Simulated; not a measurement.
```yaml
crystal:
  periodic: [false, false, false]
  atoms:
    - {symbol: Ti, position_ang: [-0.007200, 0.015005, -0.605392]}
    - {symbol: C, position_ang: [-1.197831, -0.129897, 1.487790]}
    - {symbol: C, position_ang: [-0.463184, 1.089118, 1.501487]}
    - {symbol: C, position_ang: [0.914057, 0.769444, 1.504407]}
    - {symbol: C, position_ang: [1.034572, -0.648301, 1.487142]}
    - {symbol: C, position_ang: [-0.269236, -1.200451, 1.497803]}
    - {symbol: H, position_ang: [-2.283325, -0.218587, 1.457434]}
    - {symbol: H, position_ang: [-0.891878, 2.089202, 1.485771]}
    - {symbol: H, position_ang: [1.739411, 1.479166, 1.475850]}
    - {symbol: H, position_ang: [1.966264, -1.211695, 1.460453]}
    - {symbol: H, position_ang: [-0.511956, -2.260727, 1.460927]}
    - {symbol: N, position_ang: [1.716462, -0.025255, -1.392768]}
    - {symbol: H, position_ang: [1.900576, 0.517436, -2.233500]}
    - {symbol: H, position_ang: [2.587348, -0.402281, -1.028344]}
    - {symbol: N, position_ang: [-0.785423, 1.513885, -1.467106]}
    - {symbol: H, position_ang: [-0.720415, 2.494950, -1.204979]}
    - {symbol: H, position_ang: [-1.497623, 1.395106, -2.183086]}
    - {symbol: N, position_ang: [-0.940176, -1.421937, -1.416107]}
    - {symbol: H, position_ang: [-0.567255, -1.888365, -2.240451]}
    - {symbol: H, position_ang: [-1.723217, -1.955805, -1.047339]}
basis:
  gaussian: {orbitals: "6-31G*"}
magnetization: {spin_polarized: true, initial_magnetization: 2}
hamiltonian: {xc: {name: SPW92}}
output: {forces: true}
```

```sh
$ dft run in.yaml --threads 4 --pin off --events-out ev --progress --plain --max-ram 4787MiB
```

It prints (some lines left out):

```
Functional definition: SPW92
2253 factors; their error is unknown
mean field evaluation 1: about -32773.1169 eV, gradient 8.8e1 eV
mean field evaluation 2: about -32586.7715 eV, gradient 2.1e2 eV
mean field evaluation 4: about -32761.8035 eV, gradient 1.1e2 eV
mean field evaluation 8: about -32786.8090 eV, gradient 6.5e1 eV
mean field evaluation 16: about -32805.9350 eV, gradient 7.1e-2 eV
mean field evaluation 32: about -32805.8172 eV, gradient 1.4e-5 eV
mean field evaluation 64: about -32805.7637 eV, gradient 3.1e0 eV
mean field evaluation 96: about -32804.0205 eV, gradient 7.6e0 eV
mean field evaluation 128: about -32805.3085 eV, gradient 1.8e0 eV
mean field evaluation 160: about -32805.8091 eV, gradient 1.5e0 eV
mean field evaluation 192: about -32805.7121 eV, gradient 3.3e0 eV
mean field evaluation 224: about -32804.6627 eV, gradient 4.1e0 eV
mean field evaluation 256: about -32805.8124 eV, gradient 2.1e-1 eV
mean field evaluation 288: about -32805.8206 eV, gradient 4.9e-1 eV
mean field evaluation 320: about -32805.8224 eV, gradient 9.3e-1 eV
mean field evaluation 352: about -32804.8283 eV, gradient 3.9e0 eV
mean field evaluation 384: about -32805.7521 eV, gradient 1.7e0 eV
mean field evaluation 416: about -32805.8229 eV, gradient 4.0e-2 eV
mean field -32805.82808687 eV, -1205.5919456036 hartree, gradient 2.5e-6 eV, S^2 2.002161; 29 other end points of the search recorded, 0 dependent functions left out
reference -32805.82818536 eV, -1205.5919492231 hartree; 43, 41 occupied and 135, 137 virtual orbitals, 2253 factors
Total energy: -32805.82818536 eV, -1205.5919492231 hartree
Atom 0 at    -0.007200     0.015005    -0.605392 Å, force     1.313637     0.660577     2.884765 eV/Å
Atom 1 at    -1.197831    -0.129897     1.487790 Å, force    -0.438150     0.857823    -0.067732 eV/Å
Atom 2 at    -0.463184     1.089118     1.501487 Å, force    -0.774570    -0.545936    -0.314034 eV/Å
Atom 3 at     0.914057     0.769444     1.504407 Å, force     0.547150    -1.033810    -0.124800 eV/Å
Atom 4 at     1.034572    -0.648301     1.487142 Å, force     0.022995     0.816986    -0.096594 eV/Å
Atom 5 at    -0.269236    -1.200451     1.497803 Å, force     0.292324    -0.265959    -0.463458 eV/Å
Atom 6 at    -2.283325    -0.218587     1.457434 Å, force    -0.135264     0.011309     0.057450 eV/Å
Atom 7 at    -0.891878     2.089202     1.485771 Å, force    -0.067130     0.185305     0.084252 eV/Å
Atom 8 at     1.739411     1.479166     1.475850 Å, force     0.125484     0.106009     0.035879 eV/Å
Atom 9 at     1.966264    -1.211695     1.460453 Å, force     0.160518    -0.061249    -0.000527 eV/Å
Atom 10 at    -0.511956    -2.260727     1.460927 Å, force    -0.028184    -0.179011     0.096530 eV/Å
Atom 11 at     1.716462    -0.025255    -1.392768 Å, force     0.190832     0.433927    -0.254596 eV/Å
Atom 12 at     1.900576     0.517436    -2.233500 Å, force     0.167343     0.024734    -0.565803 eV/Å
Atom 13 at     2.587348    -0.402281    -1.028344 Å, force     0.328632    -0.044555     0.182605 eV/Å
Atom 14 at    -0.785423     1.513885    -1.467106 Å, force     0.039210     0.358647     0.163201 eV/Å
Atom 15 at    -0.720415     2.494950    -1.204979 Å, force     0.335953     0.523190    -0.301844 eV/Å
Atom 16 at    -1.497623     1.395106    -2.183086 Å, force    -0.898871     0.045037    -0.253005 eV/Å
Atom 17 at    -0.940176    -1.421937    -1.416107 Å, force    -0.882737    -1.429361    -0.843935 eV/Å
Atom 18 at    -0.567255    -1.888365    -2.240451 Å, force     0.332894    -0.486266    -0.056177 eV/Å
Atom 19 at    -1.723217    -1.955805    -1.047339 Å, force    -0.632068     0.022601    -0.162177 eV/Å
Dipole moment:    -0.005126     0.032981    -0.215668 e Å
```

It took 82 s on 4 threads of Arm Neoverse V1 on a shared host, peak host memory 0.8 GiB.

The 6-31G sets use Cartesian d functions.
